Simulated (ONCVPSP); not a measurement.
**beryllium: excitation energies, all-electron against ONCV**

- Element: Be (Z = 4)
- Generator: ONCVPSP 4.0.1
- Type: optimised norm-conserving Vanderbilt (ONCV)
- Functional: Wu-Cohen
- Relativity: scalar-relativistic
- Frozen core: [He]
- Valence charge: 2
- Reference configuration: 2s2
- Partial waves: 2s: rc 2.05 bohr, ncon 4, nbas 9, qcut 2.5 1/bohr, 2 projectors, debl 0.6 Ha; p scattering state at 0.21 Ha: rc 1.70 bohr, ncon 3, nbas 6, qcut 5.7 1/bohr, 2 projectors, debl 3.6 Ha; d scattering state at 0.16 Ha: rc 2.05 bohr, ncon 5, nbas 9, qcut 5.5 1/bohr, 1 projector
- Local potential: polynomial inside 1.50 bohr (lpopt 4, dvloc0 0 Ha)
- Core correction: polynomial model core, fcfact 0.4

In the p channel the program set the typed energies aside and used 0.050, 3.650 Ha.

Energies are relative to the spin-unpolarised reference configuration 2s2; without spin polarisation the order of configurations can differ from experiment.

```tsv
valence configuration	charge	ΔE all-electron (eV)	error AE − PS (meV)
2s1	+1	9.468	-0.7
2s1.5	+0.5	3.725	0.0
2s1 2p1	0	3.614	-2.9
2s0 2p1	+1	13.399	-36
```

Run time: the ONCVPSP run behind this needed 3.4 s on one thread (processor not recorded).
